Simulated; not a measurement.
Basis-set series for C₃H₇BS. Charge 0, multiplicity 1. The bonds changed during the relaxation, so this is another structure than the one it started from. The geometry is a stationary point of PBE0-D4/def2-TZVP.

```xyz
12

B    -0.1652   -1.5608    0.0845
C     0.0070   -0.0263   -0.1244
C     1.2532    0.7585   -0.3548
C    -1.2872    0.6257    0.1133
S    -0.6566   -0.2285    1.6023
H    -1.1820   -2.0843   -0.2743
H     0.8079   -2.2100    0.3448
H     1.3807    0.8913   -1.4344
H     1.2165    1.7483    0.1069
H     2.1255    0.2202    0.0163
H    -2.1829    0.1575   -0.2827
H    -1.3169    1.7084    0.2025
```

```
functional       basis  functions  energy (Eh)  HOMO (eV)  LUMO (eV)
   PBE0-D4    def2-SVP        109   -541.00799      -7.56      -0.15
   PBE0-D4  def2-TZVPP        264   -541.30194      -7.58      -0.40
   ωB97M-V    def2-SVP        109   -541.20964      -9.71       2.05
   ωB97M-V  def2-TZVPP        264   -541.51201      -9.75       1.66
```

Give the rows for def2-QZVPP. (An estimate is asked.)

Computed: 
```
functional       basis  functions  energy (Eh)  HOMO (eV)  LUMO (eV)
   PBE0-D4  def2-QZVPP        508   -541.32217      -7.59      -0.49
   ωB97M-V  def2-QZVPP        508   -541.53114      -9.76       1.36
```

Positive LUMOs are unbound and depend on the basis.

Wall times of runs on this molecule (12 atoms): PBE0-D4/def2-SVP single point, 1.1 s; wB97M-V/def2-SVP single point, 4.2 s; PBE0-D4/def2-QZVPP single point, 10 s; wB97M-V/def2-TZVPP single point, 14 s; wB97M-V/def2-QZVPP single point, 22 s; PBE0-D4/def2-TZVP vibrational analysis, 3.1 min. They ran on 4 threads (processor not recorded). The program was a development build.
